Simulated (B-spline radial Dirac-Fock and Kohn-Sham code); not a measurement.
EELS cross sections of the W N7 edge

System: the free tungsten atom, configuration [Xe] 4f14 5d4 6s2. Calculated with a radial finite-basis atomic code, using the first Born approximation with generalised oscillator strengths from a Dirac-Hartree-Slater potential (longitudinal and transverse terms; continuum final states only, so no white lines or fine structure). The edge is taken at 42.39 eV (orbital energy of the model).

Edge shape dσ/dE in barn per eV:

| E − edge (eV) | 60 kV, 50 mrad | 120 kV, 10 mrad | 200 kV, 100 mrad |
| --- | --- | --- | --- |
| 1 | 1100 | 614 | 515 |
| 3 | 1090 | 604 | 512 |
| 6 | 1050 | 564 | 490 |
| 10 | 1000 | 514 | 467 |
| 15 | 990 | 472 | 459 |
| 20 | 994 | 450 | 460 |
| 30 | 1040 | 472 | 487 |
| 40 | 1160 | 549 | 548 |
| 50 | 1280 | 632 | 614 |
| 65 | 1440 | 736 | 698 |
| 80 | 1550 | 800 | 754 |
| 100 | 1560 | 803 | 767 |
| 125 | 1460 | 730 | 719 |
| 150 | 1300 | 630 | 643 |
| 200 | 951 | 432 | 478 |
| 250 | 678 | 288 | 346 |
| 300 | 479 | 192 | 250 |

For the first setting the maximum lies 100 eV above the edge, a delayed edge: the centrifugal barrier keeps slow electrons of high angular momentum away from the core. The intensity 300 eV above the edge is 31 % of the maximum.
